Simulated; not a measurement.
An elementary step

Start structure (Ge4H10ClF, singlet), relaxed at PBE0-D4/def2-TZVP:

| atom | x (Å) | y (Å) | z (Å) |
| --- | --- | --- | --- |
| Ge1 | -0.5913 | 0.0720 | -0.4387 |
| Ge2 | 0.5158 | 2.2003 | -0.0221 |
| Ge3 | 0.6848 | -1.4714 | -1.8151 |
| Ge4 | -1.7064 | -0.8678 | 1.5050 |
| Cl5 | -2.2402 | 0.7098 | -1.7444 |
| H6 | 2.0725 | 0.3953 | 1.4139 |
| F7 | 1.9697 | -0.5243 | 1.4894 |
| H8 | -0.4337 | 3.1778 | 0.6837 |
| H9 | 1.0302 | 2.8107 | -1.3328 |
| H10 | 1.7533 | 2.0358 | 0.9069 |
| H11 | 1.8448 | -2.0810 | -1.0186 |
| H12 | -0.2679 | -2.5775 | -2.2919 |
| H13 | 1.2279 | -0.7038 | -3.0301 |
| H14 | -2.5856 | 0.2241 | 2.1340 |
| H15 | -2.5924 | -2.0295 | 1.0315 |
| H16 | -0.6814 | -1.3705 | 2.5293 |

The step: Ge₄H₉Cl ([Cl][Ge]([GeH3])([GeH3])[GeH3]) + HF → Ge₄H₈ClF ([F][Ge]([GeH3])([GeH3])[GeH2][Cl]) + H₂; bonds formed: Ge1–F7, Ge2–Cl5, H6–H10; bonds broken: Ge1–Cl5, Ge2–H10, H6–F7. Computed with an electronic-structure code (basis: def2-TZVPP and def2-QZVPP); correlated methods freeze the cores. Filled d shells of the heavier atoms are correlated. The def2 sets are not built for correlating such inner shells, so the correlated values are less sure here. Extrapolation: Hartree–Fock as exp(−7.88 √X), correlation as X^−2.97. Energies below are by CCSD(T) at an estimated basis limit (MP2 extrapolated from triple and quadruple zeta, plus CCSD(T) − MP2 in triple zeta).

Task: What are the electronic barrier and the energy of the step, from the start structure to the end structure? (An estimate is asked for; the value comes from the calculation.)

Result: By the calculation: Barrier 1.639 eV; step energy -0.134 eV (downhill); reverse barrier, their difference, 1.773 eV. Barrier and step energy count from the start structure, the reverse barrier from the end structure.

The saddle point: One imaginary mode of 762i cm⁻¹.
```csv
pair,start (Å),saddle (Å),end (Å)
Ge1–F7,3.26,2.06,1.77
Ge2–Cl5,3.58,2.67,2.18
H6–H10,1.75,0.96,0.75
Ge1–Cl5,2.20,2.55,3.55
Ge2–H10,1.56,1.86,3.22
H6–F7,0.93,1.26,2.48
```

Zero-point energy (harmonic, PBE0-D4): ZPE is 2.259 eV at the start and 2.181 eV at the saddle, so the barrier goes from 1.639 to 1.560 eV.

T1 diagnostic: at most 0.013.

Labels in which every atom is bracketed show which atoms are joined, not bond orders.

For scale, one of the runs: CCSD(T)/def2-TZVPP, 405 basis functions, launched by `dft run in.yaml --threads 4 --pin off --events-out ev --progress --plain --max-ram 41984MiB --backend cuda --devices 0, --max-vram 37GiB`. Time: 32 s of wall clock on 4 CPU threads of an AMD EPYC 7R13 and a share of one NVIDIA H100; the host was shared. Peak host memory: 1.9 GiB.
